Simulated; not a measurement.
Reactions of C2H7AlSe (`[CH3][AlH][Se]C`).

Computed with an electronic-structure code on PBE0-D4/def2-TZVP structures; ΔE is electronic, products minus reactants. CCSD(T)/CBS adds triple-zeta CCSD(T) − MP2 to the extrapolated MP2 energy (def2 sets, frozen cores). This one scheme is used for every species. DFT in def2-TZVPP. For As, Ge, Se outer-core shells are correlated without core-valence functions, which leaves a few kJ/mol of doubt a bond. Scalar relativity is left out up to krypton. One conformer a species, not always the lowest. Close contacts that the SMILES don't draw, and that count in the energies: S···Al 2.56 Å in `[CH3][AlH][O]CS`.

```
                                                                         reaction  MP2/CBS(def2) (kJ/mol)  B2PLYP (kJ/mol)  HF/CBS(def2) (kJ/mol)
      `[CH3][AlH][Se]C` + `[SiH3]O[AsH2]` → `C[Se][AsH2]` + `[CH3][AlH][O][SiH3]`                    -110             -110                   -111
                  `[CH3][AlH][Se]C` + `C=CC(F)Cl` → `C[Se][AlH][F]` + `C=CC(C)Cl`                    -245             -227                   -231
    `[CH3][AlH][Se]C` + `[NH]1[AlH][SiH2]1` → `C[N]1[AlH][SiH2]1` + `C[Se][AlH2]`                      80               74                     70
            `[CH3][AlH][Se]C` + `[NH2][AlH2]` → `[CH3][AlH][NH][AlH2]` + `C[SeH]`                      28               21                     20
              `[CH3][AlH][Se]C` + `[Cl][GeH3]` → `[CH3][AlH][Cl]` + `C[Se][GeH3]`                     -38              -37                    -34
`[CH3][AlH][Se]C` + `C[SiH2][NH][AlH2]` → `[CH3][AlH][NH][SiH2]C` + `C[Se][AlH2]`                       1               -1                      0
                 `[CH3][AlH][Se]C` + `NCC1CC1` → `[CH3][AlH][CH]1CC1` + `C[Se]CN`                     122              119                    137
             `[CH3][AlH][Se]C` + `C[SiH2]F` → `[CH3][AlH][CH2][SiH2]F` + `C[SeH]`                     114              110                    113
            `[CH3][AlH][Se]C` + `C#C[SiH2]S` → `C[Se][SiH2]S` + `C#[C][AlH][CH3]`                      22               24                     27
                         `[CH3][AlH][Se]C` + `OCS` → `[CH3][AlH][O]CS` + `C[SeH]`                     -40              -45                    -35
```

(1) Give the CCSD(T)/CBS values in the same order. (Best estimate.)

Largest T1 diagnostic: 0.015, for `[NH]1[AlH][SiH2]1`.

Answers

(1) Computed: -106, -233, 78, 25, -37, 0, 123, 110, 23, -41 kJ/mol.

Wall-clock times of runs on species here (5 to 15 atoms): PBE0-D4/def2-TZVPP single point (28 runs), 1.1 to 7.5 s each on 2 to 4 threads; PBE0-D4/def2-TZVP relaxation (28 runs), 4.6 s to 3.6 min each on 2 to 4 threads; CCSD(T)/def2-TZVPP single point (28 runs), 1.9 s to 8.9 min each on 2 to 4 threads, plus one NVIDIA H100 GPU for 3 of the runs; PBE0-D4/def2-TZVP vibrational analysis (22 runs), 14 s to 3.6 min each on 2 to 4 threads. They ran on various AMD EPYC, Arm Neoverse and Intel Xeon processors (where recorded). Some hosts and some GPUs were shared with other jobs. The program was a development build.
